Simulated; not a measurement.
Compare A (`C1N[SiH2][Te]1`) with its isomer B (`N=C([SiH3])[TeH]`).

Calculated with an electronic-structure code (gas phase, PBE0-D4/def2-TZVP geometries, no zero-point term in ΔE). CCSD(T)/CBS is the MP2 limit (def2-TZVPP, def2-QZVPP) plus CCSD(T) − MP2 in def2-TZVPP, frozen cores. Functionals use def2-TZVPP. B3LYP here is the variant with VWN-RPA as its local correlation; programs differ in this. Elements past krypton have def2 core potentials. For Te outer-core shells are correlated without core-valence functions, which leaves a few kJ/mol of doubt a bond. One conformer a species, not always the lowest.

A:

Z-matrix (Å, degrees):
```
C
Te 1 2.193
N 1 1.445 2 100.1
H 1 1.092 2 108.8 3 119.9
H 1 1.092 2 108.9 3 -119.9
Si 2 2.486 1 67.1 3 -0.2
H 3 1.007 1 118.3 2 179.5
H 6 1.490 2 117.3 1 -115.4
H 6 1.490 2 117.3 1 115.7
```

B:

```xyz
9

N     0.6999    1.7613   -0.6247
C    -0.0223    0.8465   -0.1360
Si    0.4051   -0.9927   -0.0140
Te   -1.9177    1.4523    0.6270
H     1.5907    1.3976   -0.9698
H    -0.5963   -1.7876   -0.7676
H     0.3972   -1.4127    1.4094
H     1.7603   -1.1696   -0.6021
H    -2.3170   -0.0950    1.0778
```

(1) Which isomer does CCSD(T)/CBS put lower? Give the gap. (An estimate is asked.)

(2) Give E(B) − E(A) in kcal/mol with ωB97M-V, PBE-D4, CCSD/def2-TZVPP, MP2/def2-TZVPP, CCSD(T)/def2-TZVPP, B3LYP, r2SCAN-D4. (An estimate is asked.)

Largest T1 diagnostic: 0.013.

Answers

(1) The calculation gave: A, by 36.8 kcal/mol.

(2) The program gave: ωB97M-V 36.4, PBE-D4 33.2, CCSD/def2-TZVPP 35.2, MP2/def2-TZVPP 38.8, CCSD(T)/def2-TZVPP 34.2, B3LYP 31.7, r2SCAN-D4 34.3. None reverses the order clearly.

From PBE to PBE0 (25 % exact exchange), in def2-TZVPP and without D4, E(B) − E(A) moves by +5.2 kcal/mol.

Wall-clock times of runs on species here (9 atoms): PBE-D4/def2-TZVPP single point (2 runs), 1.8 to 2.3 s each; PBE0-D4/def2-TZVPP single point (2 runs), 2.1 to 2.8 s each; r2SCAN-D4/def2-TZVPP single point (2 runs), 3.7 to 4.3 s each; MP2/def2-QZVPP single point (2 runs), 13 to 21 s each; PBE0-D4/def2-TZVP relaxation (2 runs), 17 to 38 s each; CCSD(T)/def2-TZVPP single point (2 runs), 86 s to 2.1 min each. They ran on 4 threads of Arm Neoverse V1 or Arm Neoverse V2. The hosts were shared, so the times are rough. The program was a development build.
